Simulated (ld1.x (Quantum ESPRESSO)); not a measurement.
**Ga: RRKJ pseudisation with PBE, non-relativistic reference atom.**

Ga (Z = 31), norm-conserving RRKJ (Kleinman–Bylander form), made with ld1.x (Quantum ESPRESSO) 7.5 (PBE, non-relativistic). Core [Ar] 3d10, reference 4s2 4p1. Waves: 4p (bound): rc 2.55 bohr; 4d channel at 0.45 Ry: rc 2.75 bohr; 4s (bound): rc 1.70 bohr. Local part: the s channel. Core correction: a·sin(br)/r model core, default radius (core density twice the valence density). rho0 = 0.02.

All-electron outer shells of the reference configuration (PBE, non-relativistic, ld1.x):

| shell | level (eV) | outermost node (bohr) | outermost maximum (bohr) |
| --- | --- | --- | --- |
| 3d | -19.77 | – | 0.53 |
| 4s | -8.71 | 0.82 | 1.92 |
| 4p | -2.62 | 0.87 | 2.56 |

Task: Does this generation succeed?

Result: No. ld1.x (Quantum ESPRESSO) 7.5 stopped with "compute_chi: n is too large": near the origin the numerical χ = (ε − T − V_loc)φ did not join its small-r series within 0.05 bohr.

Time and hardware: the calculation behind this lasted 0.06 s of wall time on one thread (processor not recorded).
